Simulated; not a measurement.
Basis sets compared for In(NCMe)H3 (C2H6InN). Total charge 0; singlet. Geometry PBE-D4/def2-SVP. The program on 2 threads of Arm Neoverse V1 on a shared host; times are rough, and most runs start from earlier orbitals.

```xyz
10

C    -0.307   -0.753   -0.413
C    -0.807   -1.951   -1.064
In    0.917    2.221    1.212
N     0.095    0.209    0.111
H    -0.011   -2.408   -1.685
H    -1.668   -1.700   -1.714
H    -1.135   -2.689   -0.305
H    -0.571    2.550    2.076
H     1.254    3.095   -0.269
H     2.233    1.426    2.051
```

In the def2 sets In takes a core potential; there is no spin–orbit coupling.

Binding counts from free atoms (C triplet, In doublet, N quartet, H doublet) in the same basis, without a counterpoise term.

```
           level  functions  energy (Eh)  HOMO (eV)  LUMO (eV)  binding per atom (eV)  wall time
 PBE-D4/def2-SVP         98    -324.3821      -5.90      -1.45                   3.56      1.3 s
PBE0-D4/def2-SVP         98    -324.3939      -7.06      -0.37                   3.49      1.9 s
```

(1) Estimate the rows for PBE-D4/def2-TZVP (with forces), PBE0-D4/def2-TZVP.

Results:

(1) 
```json
{"level": "PBE-D4/def2-TZVP (with forces)", "functions": "179", "energy (Eh)": "-324.5410", "HOMO (eV)": "-5.97", "LUMO (eV)": "-1.56", "binding per atom (eV)": "3.54", "wall time": "3.1 s"}
{"level": "PBE0-D4/def2-TZVP", "functions": "179", "energy (Eh)": "-324.5495", "HOMO (eV)": "-7.12", "LUMO (eV)": "-0.47", "binding per atom (eV)": "3.47", "wall time": "3.3 s"}
```
